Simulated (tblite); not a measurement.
Compound: C4H9NO2Si.
Geometry (GFN2-xTB, Å), atoms numbered from 1 in this order:
```
atom  x, y, z in Å
C1     3.0896    0.3183    0.6796
O2     2.4280   -0.4756   -0.2552
Si3    0.9310   -1.1014   -0.1987
N4    -0.1586    0.2439   -0.0068
C5    -1.3992    0.2536   -0.2081
C6    -2.2354    1.4796   -0.0373
C7    -2.1030   -0.9937   -0.6359
O8    -1.5309   -2.0487   -0.7135
H9     4.0278    0.6561    0.2358
H10    3.3090   -0.2567    1.5834
H11    2.4843    1.1847    0.9544
H12    0.9500   -1.7328   -1.5040
H13    0.7294   -1.9603    0.9682
H14   -3.0237    1.2957    0.6913
H15   -1.6193    2.3098    0.2941
H16   -2.7082    1.7345   -0.9850
H17   -3.1777   -0.8949   -0.8723
```

Calculated harmonic vibrations of the isolated species, GFN2-xTB (tblite), most abundant isotopes, no scaling. Against measured fundamentals such values can be off by several per cent, at times by over 20. Modes of hydrogen on silicon can be 10 to 20 % off. One conformer, not necessarily the lowest.

Harmonic wavenumbers (cm⁻¹): 53.5, 69.3, 91.9, 116.6, 121.7, 150.9, 165.0, 221.0, 267.3, 331.5, 370.3, 429.4, 505.4, 602.5, 683.6, 720.2, 742.5, 783.9, 809.2, 858.7, 877.4, 1007.6, 1047.8, 1132.9, 1142.4, 1160.4, 1179.8, 1332.5, 1374.4, 1411.3, 1453.4, 1457.3, 1482.9, 1489.1, 1700.4, 1750.1, 2241.5, 2363.6, 2787.4, 2937.5, 2958.8, 2977.1, 3009.4, 3019.8, 3068.5.

A = 3109, B = 1033, C = 799.0 MHz; mass 131.040 u (most abundant isotopes); point group C1, symmetry number 1.

Problem. What is the zero-point energy?

Solution. Half the sum of the wavenumbers: 27229 cm⁻¹ = 325.73 kJ/mol.

Problem. What is S at 273.15 K and 1 bar for an ideal gas of classical rigid rotors and harmonic oscillators?

Solution. Translation 167.84, rotation 121.15, vibration 130.42: S = 419.4 J/(mol K).

Problem. And Cp and H(273.15 K) − H(0)?

Solution. Cp = 154.70 J/(mol K), of which vibrations give 121.44 (their classical limit is 45 R = 374.2); H(273.15 K) − H(0) = 27.48 kJ/mol without the zero-point energy, 18.39 from vibrations.

Problem. How do the functions run with temperature in this model?

Solution. 
```csv
T (K),S (J/(mol K)),Cp (J/(mol K)),H − H(0) (kJ/mol),G − H(0) (kJ/mol),ln q(vib)
50,247.8,62.3,2.20,-10.19,0.55
100,300.5,90.7,6.08,-23.97,2.09
298.15,433.3,163.5,31.45,-97.75,8.32
373.15,472.8,188.7,44.67,-131.75,10.46
500,533.4,225.9,71.05,-195.63,13.88
750,635.8,279.4,134.69,-342.19,20.08
1000,721.4,314.8,209.26,-512.15,25.65
```

q(vib) and H(0) count from the zero-point level.

Problem. Which modes carry the vibrational entropy at 273.15 K?

Solution. 53.5 cm⁻¹: 18.87; 69.3 cm⁻¹: 16.74; 91.9 cm⁻¹: 14.43; 116.6 cm⁻¹: 12.50; 121.7 cm⁻¹: 12.15; 150.9 cm⁻¹: 10.44 J/(mol K); the other 39 give 45.29 together.

Problem. What must be added to the electronic energy to get the Gibbs energy at 273.15 K and 1 bar?

Solution. ZPE + [H(273.15 K) − H(0)] − T·S = 325.73 + 27.48 − 114.56 = 238.65 kJ/mol.

Hindered rotation and anharmonicity are outside this model. Other conformers, if any are populated, would add a mixing term that is left out. The structure is chiral; the term R ln 2 for an equal mix with its mirror image is left out.

The GFN2-xTB harmonic vibrations run behind this (17 atoms in its input) took 1 s on one thread of Arm Neoverse N1. The host was shared with other jobs.
